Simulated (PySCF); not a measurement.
Mean polarisability (bohr³) of eight silicon and germanium compounds: PBE beside PBE0, computed with PySCF for isolated molecules in the bases named; differences from unrounded values. The eight are the first of their class met in an unordered collection, after screening for sound electronic states; none was chosen by its value. Each molecule has one DFT geometry for both levels.

```
molecule                                                   basis  PBE0    PBE  difference
-----------------------------------------------------  ---------  ----  -----  ----------
C2H9FSi3, SMILES [Si@@H]1(C[SiH2]C[SiH2]1)F            def2-TZVP  99.8  103.5         3.8
C3H11NOSi, SMILES CC(C)O[SiH2]N                        def2-TZVP  74.2   77.7         3.4
CH5FN2Si2, SMILES [SiH2]1N[Si@H](F)C=N1                def2-TZVP  69.4   72.8         3.4
C3H8Si, SMILES C(=C)[SiH2]C                            def2-TZVP  64.3   66.2         1.9
Si(Cl)3(SeH) (Cl3HSeSi), SMILES Cl[Si](Cl)(Cl)[SeH]    def2-TZVP  83.5   86.2         2.7
C2H8ClNSi, SMILES C[C@H](N)[SiH2]Cl                    def2-TZVP  70.9   73.6         2.8
Si(Cl)2(Br)(NH2) (BrCl₂H₂NSi), SMILES Br[Si](N)(Cl)Cl  def2-TZVP  72.7   75.4         2.7
C₂H₄ClNSi, SMILES Cl[Si@H]1C=NC1                       def2-TZVP  63.7   66.1         2.3
```

PBE lies below PBE0 in 0 and above it in 8 of the eight; the mean signed difference is 2.9 and the largest 3.8 bohr³.
